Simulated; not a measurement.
Reaction (ligand exchange at a B–C bond): `FC(F)(F)B(Cl)Cl` + `O[SiH3]` → `[SiH3]OB(Cl)Cl` + `FC(F)F`

Isolated molecules relaxed with PBE0-D4/def2-TZVP; ΔE leaves out vibrations. CCSD(T)/CBS adds triple-zeta CCSD(T) − MP2 to the extrapolated MP2 energy (def2 sets, frozen cores). This one scheme is used for every species. DFT in def2-TZVPP. B3LYP here is the variant with VWN-RPA as its local correlation; programs differ in this. Each species was taken in one conformer, which may not be the lowest.

`FC(F)(F)B(Cl)Cl`:

Z-matrix (Å, degrees):
```
C
F 1 1.342
F 1 1.336 2 107.3
F 1 1.344 2 107.5 3 115.1
B 1 1.617 2 110.7 3 -124.5
Cl 5 1.724 1 117.7 2 -56.9
Cl 5 1.722 1 120.0 2 123.4
```

`O[SiH3]`:

Cartesian coordinates in Å:
```
O -0.042 -0.677 1.087
Si -0.042 0.054 -0.389
H 0.228 -0.157 1.844
H -0.965 1.222 -0.425
H -0.496 -0.975 -1.352
H 1.317 0.534 -0.765
```

`[SiH3]OB(Cl)Cl`:

Cartesian coordinates in Å:
```
Si 0.746 1.009 -0.178
O -0.664 0.122 -0.283
B -1.002 -1.099 0.129
Cl 0.153 -2.128 0.977
Cl -2.615 -1.708 -0.169
H 1.092 1.215 1.247
H 0.457 2.299 -0.840
H 1.833 0.290 -0.882
```

`FC(F)F`:

Cartesian coordinates in Å:
```
F 0.434 0.197 1.222
C -0.045 0.038 -0.010
F 0.942 0.251 -0.878
F -0.462 -1.219 -0.143
H -0.868 0.733 -0.191
```

| level | ΔE (kJ/mol) | difference from CCSD(T)/CBS |
| --- | --- | --- |
| BLYP-D4 | -155.7 | 6.1 |
| B3LYP-D4 | -162.6 | -0.8 |
| r2SCAN | -158.2 | 3.6 |
| r2SCANh | -160.8 | 1.0 |
| r2SCAN0 | -164.3 | -2.5 |
| BHLYP | -170.9 | -9.1 |
| CAM-B3LYP | -163.9 | -2.1 |
| CCSD(T)/def2-TZVPP | -163.4 | -1.6 |
| SCS-MP2/def2-QZVPP | -167.2 | -5.4 |
| HF/CBS(def2) | -185.2 | -23.4 |
| CCSD(T)/CBS | -161.8 | 0 |

Largest T1 diagnostic among the species: 0.013.

From PBE to PBE0 (25 % exact exchange), in def2-TZVPP and without D4, ΔE moves by −8.6 kJ/mol. At CCSD(T), def2-SVP lies −10.4 kJ/mol from the extrapolated value and def2-TZVPP −1.6 kJ/mol.

CCSD(T)/CBS has its own doubt, a few kJ/mol and more with outer-core shells, so smaller differences from it don't rank the levels.

Wall-clock times of runs on species here (5 to 8 atoms): BLYP-D4/def2-TZVPP single point (4 runs), 0.6 to 2.1 s each on 2 to 4 threads; PBE0-D4/def2-TZVPP single point (4 runs), 0.65 to 3.7 s each on 2 to 4 threads; B3LYP-D4/def2-TZVPP single point (4 runs), 0.85 to 5.5 s each on 2 to 4 threads; PBE0-D4/def2-TZVP relaxation (4 runs), 3.8 to 78 s each on 2 to 4 threads; CCSD(T)/def2-QZVPP single point, 44 s on 4 threads; PBE0-D4/def2-TZVP vibrational analysis (4 runs), 11 s to 2.5 min each on 2 to 4 threads. They ran on Arm Neoverse V1 or Arm Neoverse V2 (where recorded). Some hosts were shared, so the times are rough. The program was a development build.
